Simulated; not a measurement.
Cost and result up the ladder for Pt(dmpm)(CO)2 (C₇H₁₄O₂P₂Pt) (26 atoms). Charge 0, multiplicity 1. Geometry: PBE-D4/def2-SVP.

```tsv
atom	x (Å)	y (Å)	z (Å)
Pt1	0.9495	-1.5252	-0.9085
P2	1.0862	0.8623	-0.3114
C3	0.4337	2.1409	-1.4775
C4	2.4629	1.7806	0.5161
C5	-0.2539	0.7324	0.9910
P6	-1.0075	-0.8953	0.4510
C7	-2.5806	-0.3893	-0.3795
C8	-1.6400	-1.6645	2.0104
H9	1.1741	2.2947	-2.2870
H10	-0.4969	1.7626	-1.9422
H11	0.2339	3.1096	-0.9742
H12	2.8759	1.1509	1.3278
H13	3.2684	1.9549	-0.2245
H14	2.1295	2.7552	0.9289
H15	-0.9444	1.5983	1.0909
H16	0.2453	0.5615	1.9678
H17	-2.3370	0.2186	-1.2718
H18	-3.2485	0.1859	0.2946
H19	-3.1075	-1.2995	-0.7277
H20	-2.1640	-2.6065	1.7539
H21	-2.3374	-0.9957	2.5561
H22	-0.7791	-1.9184	2.6587
C23	2.2152	-2.6291	0.0225
O24	2.9861	-3.3078	0.5745
C25	0.5342	-1.8329	-2.7585
O26	0.3022	-2.0441	-3.8816
```

The program on 6 threads of Intel Xeon on a shared host. Times are rough, and most runs start from the orbitals of an earlier one. PBE0-D4/def2-TZVP serves as the yardstick here, not as an exact answer. Differences are given only for rows in sets of like size (and for xTB, whose basis is part of the method), since another set adds its own error. Binding counts from free atoms at the same level (Pt triplet, P quartet, C triplet, H doublet, O triplet; other spins of the atoms weren't run), without zero-point energy or a counterpoise term.

In the def2 sets Pt takes a core potential; there is no spin–orbit coupling. B3LYP takes the VWN-RPA correlation. Correlated methods freeze 19 core orbitals; core or outer-core shells of Pt are correlated, in sets that lack core-valence functions. The rows differ in basis, and correlated rows in double-zeta sets carry the largest basis error.

Correlated methods converge slowly with the basis, most of all in double-zeta sets.

```json
{"level": "PBE-D4/def2-SVP", "functions": "264", "wall time": "7.5 s"}
{"level": "PBE0-D4/def2-SVP", "functions": "264", "wall time": "15 s"}
{"level": "BLYP-D4/def2-TZVP", "functions": "477", "wall time": "16 s"}
{"level": "MP2/def2-SVP", "functions": "264", "wall time": "18 s"}
{"level": "PBE-D4/def2-TZVP (with forces)", "functions": "477", "wall time": "23 s"}
{"level": "r2SCAN-D4/def2-TZVP", "functions": "477", "wall time": "29 s"}
{"level": "B3LYP-D4/def2-TZVP", "functions": "477", "wall time": "35 s"}
{"level": "PBE0-D4/def2-TZVP", "functions": "477", "wall time": "40 s"}
```

(1) Estimate what each level gives for the binding energy per atom (eV).

Results:

(1) 
```json
{"level": "PBE-D4/def2-SVP", "binding energy per atom (eV)": "4.35", "difference from PBE0-D4/def2-TZVP (eV)": "–", "remarks": "–"}
{"level": "PBE0-D4/def2-SVP", "binding energy per atom (eV)": "4.23", "difference from PBE0-D4/def2-TZVP (eV)": "–", "remarks": "–"}
{"level": "BLYP-D4/def2-TZVP", "binding energy per atom (eV)": "4.22", "difference from PBE0-D4/def2-TZVP (eV)": "-0.01", "remarks": "–"}
{"level": "MP2/def2-SVP", "binding energy per atom (eV)": "4.08", "difference from PBE0-D4/def2-TZVP (eV)": "–", "remarks": "test for broken spin undecided"}
{"level": "PBE-D4/def2-TZVP (with forces)", "binding energy per atom (eV)": "4.34", "difference from PBE0-D4/def2-TZVP (eV)": "0.11", "remarks": "–"}
{"level": "r2SCAN-D4/def2-TZVP", "binding energy per atom (eV)": "4.23", "difference from PBE0-D4/def2-TZVP (eV)": "0.01", "remarks": "–"}
{"level": "B3LYP-D4/def2-TZVP", "binding energy per atom (eV)": "4.19", "difference from PBE0-D4/def2-TZVP (eV)": "-0.03", "remarks": "–"}
{"level": "PBE0-D4/def2-TZVP", "binding energy per atom (eV)": "4.23", "difference from PBE0-D4/def2-TZVP (eV)": "0.00", "remarks": "–"}
```
